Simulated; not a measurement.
Values are calculated unless marked as measured or tabulated.
Correlation energies from several functionals, in hartree. Species: Ne [Ne]; Cn [Rn] 5f14 6d10 7s2; Ra2+ [Rn]; Xe [Xe]; Co4+ [Ar] 3d5. Code: a radial shooting solver on a logarithmic mesh with Libxc functionals. Model: non-relativistic Kohn-Sham, PBE, spin-polarised, spherical densities, point nucleus. Every spin shell is full or empty, so the densities are truly spherical. Functionals are evaluated on that one density, not self-consistently.

functional        Ne       Cn     Ra2+       Xe     Co4+
PW92        -0.74030  -12.205  -9.1254  -5.1784  -2.0648
PZ          -0.73766  -12.223  -9.1364  -5.1791  -2.0524
Chachiyo    -0.72476  -12.085  -9.0294  -5.1111  -2.0254
PBE         -0.34699  -7.4206  -5.3955  -2.9169  -1.0434
LYP         -0.38302  -6.2578  -4.7184  -2.7456  -1.0681
P86         -0.38520  -8.2945  -6.0623  -3.3082  -1.1840
PW91        -0.37838  -7.9250  -5.7867  -3.1476  -1.1431
AM05        -0.66533  -11.581  -8.6126  -4.8290  -1.8978
OP (B88)    -0.37738  -6.1745  -4.6355  -2.6664  -1.0374
TPSS        -0.35036  -7.4158  -5.3931  -2.9189  -1.0478
revTPSS     -0.36123  -7.4677  -5.4366  -2.9544  -1.0641
r2SCAN      -0.34622  -7.4756  -5.4371  -2.9247  -1.0409

Time and hardware: 5 timed runs behind this took 0.17 to 0.54 s of wall time each (median 0.34 s), on one thread (processor not recorded).
